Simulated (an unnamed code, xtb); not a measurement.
One start, two levels: CH6F2Si2 (intended: SMILES FC[Si@H](F)[SiH3]), torsions set: F1-C2-Si3-Si5 = -60 deg, F4-Si3-Si5-H9 = 0 deg.

```xyz
11

F     -0.0001    -0.1650     2.2337
C     -0.5707    -0.9545     1.2539
Si     0.3349    -0.7010    -0.3588
F      1.9547    -1.1296    -0.1694
Si     0.1976     1.4451    -0.9611
H     -1.6365    -0.6742     1.1269
H     -0.5018    -2.0207     1.5519
H     -0.2766    -1.5401    -1.3999
H      1.5501     2.0132    -1.0603
H     -0.4758     1.5422    -2.2646
H     -0.5758     2.1844     0.0474
```
Charge 0, spin multiplicity 1.

With GFN2-xTB as run in xtb 6.7.1 the first stationary point (probably a shallow saddle point (27i cm⁻¹; another run reaches a lower structure with the same bonds); C1) lies 7.52 kcal/mol below the start; after following the imaginary mode down by a further 0.04 kcal/mol, the intended bonds are there; point group C1.

Question: What does PBE0/def2-TZVP, restricted as run in the unnamed code give from the same start?

Answer: The same connectivity: the first stationary point (minimum) lies 6.53 kcal/mol below the start; the intended bonds are there; point group C1.
Bond lengths (Å): F1–C2 1.390, C2–Si3 1.889, C2–H6 1.097, C2–H7 1.096, Si3–F4 1.607, Si3–Si5 2.345, Si3–H8 1.489, Si5–H9 1.485, Si5–H10 1.487, Si5–H11 1.488; angles (°): F1–C2–Si3 111.6, F1–C2–H6 108.3, F1–C2–H7 108.2, Si3–C2–H6 109.9, Si3–C2–H7 111.0, H6–C2–H7 107.6, C2–Si3–F4 109.2, C2–Si3–Si5 111.8, C2–Si3–H8 106.4, F4–Si3–Si5 109.4, F4–Si3–H8 107.3, Si5–Si3–H8 112.5, Si3–Si5–H9 110.8, Si3–Si5–H10 109.9 (the first ones only).  Bonds are judged by distance (1.2 times the sum of covalent radii, 1.32 for bridging hydrogen, 1.5 where pieces are held stiffly; atoms across a flat four-ring of two O, N, S or halogen bridges, and doubly bridged s-block atoms, are not joined).
